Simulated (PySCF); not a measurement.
## La(HCS2)3 at several levels of theory

Computed with PySCF 2.14.0 (density fitting, no spin-orbit coupling) at the geometry relaxed with r2SCAN:

```xyz
13
La(HCS2)3 (singlet)
La    0.0000    0.0000    0.0000
S     2.5142    0.0024    1.5364
S     2.5142   -0.0024   -1.5364
C     3.2330    0.0000    0.0000
H     4.3366    0.0000    0.0000
S    -1.2592    2.1762    1.5364
S    -1.2550    2.1785   -1.5364
C    -1.6165    2.7999    0.0000
H    -2.1683    3.7556    0.0000
S    -1.2550   -2.1785    1.5364
S    -1.2591   -2.1762   -1.5364
C    -1.6165   -2.7999    0.0000
H    -2.1683   -3.7556    0.0000
```

```tsv
level	basis	state	HOMO (eV)	gap (eV)	charge on La1 (e)	population of f-type functions on La1 (polarisation alone where 4f lies in the core)	dipole about the centre of mass (D)	largest force component (eV/Å)
r2SCAN	La lcecp-1-SVP with ECP46, S def2-SVP, C def2-SVP, H def2-SVP	singlet	-6.66	2.96	1.17	0.04	0.00	0.21
PBE	the same	singlet	-6.31	2.63	0.95	0.05	0.00	0.25
BLYP	the same	singlet	-6.04	2.62	0.87	0.04	0.00	0.43
TPSS	the same	singlet	-6.46	2.82	1.13	0.04	0.00	0.28
r2SCAN	La lcecp-1-TZVP with ECP46, S def2-TZVP, C def2-TZVP, H def2-TZVP	singlet	-6.57	2.89	1.22	0.08	0.00	0.48
```

In the lcecp rows the 4f levels are missing from HOMO and gap, and the state counts the valence alone.

Charges are Mulliken's, which hang on the basis. The relaxation used the grid (50, 194), these runs (75, 302) or, all-electron (x2c bases, spin-free X2C Hamiltonian), (99, 590).

What does PBE0 with La lcecp-1-SVP with ECP46, S def2-SVP, C def2-SVP, H def2-SVP give here?

state singlet, HOMO (eV) -7.36, gap (eV) 4.39, charge on La1 (e) 1.15, population of f-type functions on La1 (polarisation alone where 4f lies in the core) 0.05, dipole about the centre of mass (D) 0.00, largest force component (eV/Å) 0.46. Time: 19 s on 4 threads of Arm Neoverse V1, with other jobs on the host, from an already converged density.

In the first row's basis the gap widens with exact exchange: 2.6 to 3.0 eV for BLYP, PBE, TPSS, r2SCAN (none); 4.4 eV for PBE0 (a fixed share).

No frequency check is given that shows the relaxed geometry to be a minimum.
